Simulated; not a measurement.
# Reading a saddle point

A first-order saddle point of CH10AsNSi, singlet, PBE0-D4/def2-TZVP, with one imaginary mode of 230i cm⁻¹:

```xyz
14
angstrom
Si -0.3142 -0.8534 0.6023
N 1.1141 0.3008 0.9799
H -0.5051 -1.2977 2.0256
H 0.1703 -2.0452 -0.1164
C -1.8837 0.0087 0.1062
H 1.3081 0.5874 -0.0480
As 0.7081 0.2251 -2.1609
H 0.8625 1.0950 1.5662
H 1.9159 -0.1713 1.3945
H -2.0815 -0.1360 -0.9554
H -2.7216 -0.3647 0.7008
H -1.7991 1.0846 0.2769
H 1.0385 1.7198 -2.1543
H 2.1879 -0.1528 -2.2174
```

Program: an electronic-structure code. Basis: def2-TZVPP and def2-QZVPP. Cores are frozen in the correlated methods. Filled d shells of the heavier atoms are correlated. The def2 sets are not built for correlating such inner shells, so the correlated values are less sure here. Extrapolation: Hartree–Fock as exp(−7.88 √X), correlation as X^−2.97.

(1) Which contacts change along the imaginary mode, and what lies on either side? (Judge from chemistry; the calculation decides.)

(2) Which side is lower, and how far does the saddle lie above each? (To be estimated.)

T1 diagnostic: at most 0.012.

Answers

(1) Computed: The step is CH₇NSi ([CH3][SiH2][NH2]) + AsH₃ → CH₇AsSi ([CH3][SiH2][AsH2]) + NH₃, with the molecules in contact on both sides. Shortening one way: Si1–As7, N2–H6; lengthening the same way: Si1–N2, H6–As7.
| pair | one side (Å) | saddle (Å) | other side (Å) |
| --- | --- | --- | --- |
| Si1–As7 | 4.05 | 3.14 | 2.37 |
| N2–H6 | 2.90 | 1.08 | 1.01 |
| Si1–N2 | 1.73 | 1.87 | 3.65 |
| H6–As7 | 1.52 | 2.23 | 4.27 |

(2) The calculation gives: The side with Si1–N2, H6–As7 short is lower by 0.116 eV; the saddle lies 1.464 eV above it and 1.348 eV above the other (CCSD(T) at an estimated basis limit (MP2 extrapolated from triple and quadruple zeta, plus CCSD(T) − MP2 in triple zeta); electronic energies).

Labels in which every atom is bracketed show which atoms are joined, not bond orders.

For scale, one of the runs: CCSD(T)/def2-TZVPP, 292 basis functions, launched by `dft run in.yaml --threads 8 --pin off --events-out ev --progress --plain --max-ram 19148MiB`. Time: 3.5 min of wall clock on 8 CPU threads of an Arm Neoverse V2; the host was shared. Peak host memory: 8.8 GiB.
